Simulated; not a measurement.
Relaxation of [YF2]+ (multiplicity 1). Method: r2SCANh/def2-TZVP with def2 ECPs, unrestricted.

Input:
```yaml
crystal:
  periodic: [false, false, false]
  atoms:
    - { symbol: Y, position_ang: [0.8903, 0.5249, 0.2286] }
    - { symbol: F, position_ang: [-0.7787, 0.7758, -1.15] }
    - { symbol: F, position_ang: [-0.1116, -1.3007, 0.9215] }
basis:
  gaussian: { orbitals: def2-TZVP }
hamiltonian:
  xc: r2scanh
total_charge: 1
magnetization:
  spin_polarized: true
  initial_magnetization: 0
relax:
  f_tol: 0.004
  max_steps: 150
  escape_saddle: false
```

Output:

```
[...]
integrals: 0.03 GiB planned
648 factors; their error is unknown
mean field: 0.39 GiB planned
mean field evaluation 1: about -6447.7656 eV, gradient 8.8e1 eV
mean field evaluation 2: about -5708.1625 eV, gradient 2.8e2 eV
mean field evaluation 4: about -6471.7955 eV, gradient 9.1e0 eV
mean field evaluation 8: about -6472.1834 eV, gradient 6.9e-2 eV
mean field evaluation 16: about -6472.2012 eV, gradient 1.2e-5 eV
mean field -6472.20121674 eV, -237.8490076998 hartree, gradient 1.2e-5 eV, S^2 0.000000; 0 other end points of the search recorded, 0 dependent functions left out
the calculation of the forces begins
reference -6472.20124509 eV, -237.8490087416 hartree; 14, 14 occupied and 88, 88 virtual orbitals, 648 factors
relax step   1: F+E_penalty+E_count = -6472.20121674 eV  Δ(F+E_penalty+E_count) = +0.000e0 eV  max|allowed force component| = 6.129e0 eV/Å  Δτ_max = 0.0000 Å  (32 SCF iters, accepted)
these checks for a lower state are left out or cut short: starts, cluster_reference, orbital_swaps, neighbouring_geometries, increment
integrals: 0.03 GiB planned
648 factors; their error is unknown
mean field: 0.40 GiB planned
mean field -6473.89384365 eV, -237.9112105914 hartree, gradient 1.1e-5 eV, S^2 0.000000; 0 other end points of the search recorded, 0 dependent functions left out
the calculation of the forces begins
reference -6473.89386768 eV, -237.9112114744 hartree; 14, 14 occupied and 88, 88 virtual orbitals, 648 factors
relax step   2: F+E_penalty+E_count = -6473.89384365 eV  Δ(F+E_penalty+E_count) = -1.693e0 eV  max|allowed force component| = 1.804e0 eV/Å  Δτ_max = 0.1904 Å  (34 SCF iters, accepted)
these checks for a lower state are left out or cut short: starts, cluster_reference, orbital_swaps, neighbouring_geometries, increment
integrals: 0.03 GiB planned
648 factors; their error is unknown
mean field: 0.40 GiB planned
mean field evaluation 32: about -6474.0170 eV, gradient 1.6e-5 eV
mean field -6474.01703063 eV, -237.9157376295 hartree, gradient 2.2e-5 eV, S^2 0.000000; 0 other end points of the search recorded, 0 dependent functions left out
the calculation of the forces begins
reference -6474.01705391 eV, -237.9157384849 hartree; 14, 14 occupied and 88, 88 virtual orbitals, 648 factors
relax step   3: F+E_penalty+E_count = -6474.01703063 eV  Δ(F+E_penalty+E_count) = -1.232e-1 eV  max|allowed force component| = 2.518e-1 eV/Å  Δτ_max = 0.0935 Å  (34 SCF iters, accepted)
these checks for a lower state are left out or cut short: starts, cluster_reference, orbital_swaps, neighbouring_geometries, increment
integrals: 0.03 GiB planned
648 factors; their error is unknown
mean field: 0.40 GiB planned
mean field -6474.03216823 eV, -237.9162939259 hartree, gradient 2.4e-5 eV, S^2 0.000000; 0 other end points of the search recorded, 0 dependent functions left out
the calculation of the forces begins
reference -6474.03219208 eV, -237.9162948022 hartree; 14, 14 occupied and 88, 88 virtual orbitals, 648 factors
relax step   4: F+E_penalty+E_count = -6474.03216823 eV  Δ(F+E_penalty+E_count) = -1.514e-2 eV  max|allowed force component| = 7.184e-2 eV/Å  Δτ_max = 0.0534 Å  (29 SCF iters, accepted)
these checks for a lower state are left out or cut short: starts, cluster_reference, orbital_swaps, neighbouring_geometries, increment
integrals: 0.03 GiB planned
648 factors; their error is unknown
mean field: 0.39 GiB planned
mean field -6474.03344607 eV, -237.9163408855 hartree, gradient 8.2e-6 eV, S^2 0.000000; 0 other end points of the search recorded, 0 dependent functions left out
the calculation of the forces begins
reference -6474.03346994 eV, -237.9163417629 hartree; 14, 14 occupied and 88, 88 virtual orbitals, 648 factors
relax step   5: F+E_penalty+E_count = -6474.03344607 eV  Δ(F+E_penalty+E_count) = -1.278e-3 eV  max|allowed force component| = 4.826e-2 eV/Å  Δτ_max = 0.0178 Å  (30 SCF iters, accepted)
these checks for a lower state are left out or cut short: starts, cluster_reference, orbital_swaps, neighbouring_geometries, increment
integrals: 0.03 GiB planned
648 factors; their error is unknown
mean field: 0.39 GiB planned
mean field -6474.03356303 eV, -237.9163451839 hartree, gradient 2.0e-5 eV, S^2 0.000000; 0 other end points of the search recorded, 0 dependent functions left out
the calculation of the forces begins
reference -6474.03358697 eV, -237.9163460637 hartree; 14, 14 occupied and 88, 88 virtual orbitals, 648 factors
relax step   6: F+E_penalty+E_count = -6474.03356303 eV  Δ(F+E_penalty+E_count) = -1.170e-4 eV  max|allowed force component| = 1.494e-3 eV/Å  Δτ_max = 0.0035 Å  (30 SCF iters, accepted)
integrals: 0.03 GiB planned
648 factors; their error is unknown
mean field: 0.39 GiB planned
mean field evaluation 64: about -5948.8831 eV, gradient 3.0e2 eV
mean field -6474.03356303 eV, -237.9163451839 hartree, gradient 2.4e-5 eV, S^2 0.000000; 1 other end points of the search recorded, 0 dependent functions left out
the calculation of the forces begins
reference -6474.03358697 eV, -237.9163460637 hartree; 14, 14 occupied and 88, 88 virtual orbitals, 648 factors
Total energy: -6474.03358697 eV, -237.9163460637 hartree
Atom 0 at     0.610462     0.356707     0.159224 Å, force     0.001407     0.000773     0.000405 eV/Å
Atom 1 at    -0.655323     0.903144    -1.160336 Å, force    -0.001083     0.000721    -0.001324 eV/Å
Atom 2 at     0.044861    -1.259851     1.001212 Å, force    -0.000324    -0.001494     0.000919 eV/Å
Dipole moment:     1.208608     0.706229     0.315162 e Å
```

Vibrations at the relaxed geometry, end of the output:

```
the calculation of the forces begins
reference -6474.03358892 eV, -237.9163461353 hartree; 14, 14 occupied and 88, 88 virtual orbitals, 648 factors
these checks for a lower state are left out or cut short: stability, starts, cluster_reference, orbital_swaps, neighbouring_geometries, increment
integrals: 0.03 GiB planned
648 factors; their error is unknown
mean field: 0.39 GiB planned
mean field -6474.03356515 eV, -237.9163452618 hartree, gradient 1.5e-6 eV, S^2 0.000000; 0 other end points of the search recorded, 0 dependent functions left out
the calculation of the forces begins
reference -6474.03358910 eV, -237.9163461418 hartree; 14, 14 occupied and 88, 88 virtual orbitals, 648 factors
Total energy: -6474.03359534 eV, -237.9163463711 hartree
Atom 0 at     0.610461     0.356707     0.159224 Å, force     0.001092     0.000355     0.000503 eV/Å
Atom 1 at    -0.655323     0.903144    -1.160337 Å, force    -0.001041     0.000983    -0.001496 eV/Å
Atom 2 at     0.044861    -1.259851     1.001212 Å, force    -0.000050    -0.001337     0.000993 eV/Å
Dipole moment:     1.208608     0.706228     0.315163 e Å
Vibrations: 150.66 683.20 693.67 cm⁻¹, zero-point energy 0.094695 eV
```

Outcome: the intended bonds are there, in a shape that is bent, 111°; minimum. Spin–orbit coupling is left out, which matters for heavy atoms. No other multiplicity that converged ends lower. <S²> = 0.00. Bonds are judged by distance (1.2 times the sum of covalent radii, 1.32 for bridging hydrogen, 1.5 where pieces are held stiffly; atoms across a flat four-ring of two O, N, S or halogen bridges, and doubly bridged s-block atoms, are not joined).
